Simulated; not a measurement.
Reaction (formal exchange of groups at a Te–C bond): `FC1N=C1[TeH]` + `O[SiH2]F` → `O[SiH](F)[TeH]` + `FC1C=N1`

Computed with an electronic-structure code on PBE0-D4/def2-TZVP structures; ΔE is electronic, products minus reactants. CBS: MP2 limit from def2 TZ/QZ plus the TZ coupled-cluster correction, frozen cores. Functionals use def2-TZVPP. def2 core potentials past Kr. For Te outer-core shells are correlated without core-valence functions, which leaves a few kJ/mol of doubt a bond. One conformer a species, not always the lowest.

`FC1N=C1[TeH]`:

Z-matrix (Å, degrees):
```
C
N 1 1.458
C 1 1.427 2 52.1
F 1 1.359 2 116.7 3 -107.6
H 1 1.085 2 120.5 3 113.6
Te 3 2.057 1 154.7 2 -174.8
H 6 1.656 3 91.4 1 -8.2
```

`O[SiH2]F`:

```xyz
6

O    -0.191   -0.428   -1.183
Si    0.229    0.052    0.317
F    -0.723   -0.609    1.414
H    -1.000   -0.093   -1.570
H     1.601   -0.438    0.541
H     0.085    1.517    0.482
```

`O[SiH](F)[TeH]`:

```xyz
7

O     1.532    0.575   -0.622
Si    0.394   -0.093    0.332
F    -0.214    0.959    1.364
Te   -1.494   -0.904   -1.074
H     1.252    1.210   -1.284
H     1.084   -1.131    1.117
H    -2.554   -0.617    0.165
```

`FC1C=N1`:

Z-matrix (Å, degrees):
```
C
C 1 1.419
N 1 1.468 2 51.7
F 1 1.361 2 119.3 3 101.6
H 1 1.084 2 126.3 3 -102.2
H 2 1.082 1 154.7 3 -175.0
```

| level | ΔE (kcal/mol) |
| --- | --- |
| BLYP-D4 | -13.2 |
| r2SCAN-D4 | -15.5 |

(1) What does CCSD(T)/CBS give? (An estimate is asked.)

Largest T1 diagnostic among the species: 0.013.

Answers

(1) Computed: -16.1 kcal/mol. The listed levels differ from it by 2.9, 0.6 kcal/mol.

Leaving LDA and LC-ωPBE aside and taking each functional with its dispersion term where it has one, the values, not all of them listed here, spread over 3.9 kcal/mol, from r2SCAN0-D4 to BLYP-D4. LDA lies −0.9 kcal/mol from PBE without D4. From r2SCAN to r2SCAN0 (25 % exact exchange), in def2-TZVPP and without D4, ΔE moves by −1.5 kcal/mol. In def2-TZVPP, CCSD(T) changes the Hartree–Fock value by +2.3 kcal/mol (the triples alone add +0.6 kcal/mol) and MP2 changes it by +2.6 kcal/mol.

CCSD(T)/CBS has its own doubt, a few kJ/mol and more with outer-core shells, so smaller differences from it don't rank the levels.

Wall times of runs on species here (6 to 7 atoms): BLYP-D4/def2-TZVPP single point (4 runs), 1.2 to 2.2 s each; PBE0-D4/def2-TZVPP single point (4 runs), 1.4 to 3.2 s each; r2SCAN-D4/def2-TZVPP single point (4 runs), 2.9 to 5.5 s each; r2SCAN0-D4/def2-TZVPP single point (4 runs), 2.7 to 6 s each; PBE0-D4/def2-TZVP vibrational analysis (4 runs), 38 s to 1.7 min each; CCSD(T)/def2-TZVPP single point (4 runs), 16 s to 2.3 min each. They ran on 2 to 4 threads of Arm Neoverse V1 or Arm Neoverse V2 (where recorded). Some hosts were shared, so the times are rough. The program was a development build.
